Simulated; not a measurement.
The thorium ion Th60+, configuration [Ar] 3d10 4s2.

Method: scalar-relativistic Kohn-Sham, LB94 model potential, spin-polarised, spherical densities, finite nucleus; Fermi nuclear charge, rms radius 5.7848 fm; computed with a radial shooting solver on a logarithmic mesh with Libxc functionals.

Energy parts (eV):
| part | energy |
|---|---|
| kinetic | 754954.94 |
| electron-nucleus | -1485270.17 |
| Hartree | 101907.58 |
(The LB94 potential has no energy functional, so no total or exchange-correlation energy is given.)

Orbitals (lengths in bohr, moments of r in powers of bohr; r(max) is where P^2 peaks):
orbital  occ.  eigenvalue (eV)  <1/r>       <r^4>    r(max)
1s          2        -113925.8  118.1   2.187e-07  0.008445
2s          2        -24074.36  27.88  0.00002995   0.04985
2p          6        -20759.32  23.58  0.00002654   0.04232
3s          2        -8560.588  10.47   0.0009865    0.1399
3p          6        -7625.097  9.267    0.001122    0.1415
3d         10        -6819.156  8.631   0.0008269    0.1149
4s          2        -4268.830  5.206     0.01313    0.2925

The highest occupied level is 4s at -4268.8 eV. The density falls to 0.001 e/bohr^3 at r = 0.72 bohr. For comparison, the ionisation energy in NIST's Atomic Spectra Database is 4230 eV (theoretical). In exact Kohn-Sham theory the highest level is minus the ionisation energy, but local and semilocal functionals leave it too shallow, through self-interaction and a potential that decays too fast; potentials with the right tail come closer. Summed over all electrons, <r^2> = 0.6600 bohr^2, which gives a Langevin (diamagnetic) susceptibility term of -0.523 x 10^-6 cm^3/mol. The electron density at the nucleus is 5.748e+06 e/bohr^3 (large components only).

Beside tabulated values, note that scalar-relativistic runs lack spin-orbit coupling.

Time and hardware: the run behind this took 0.16 s of wall time on one thread (processor not recorded).
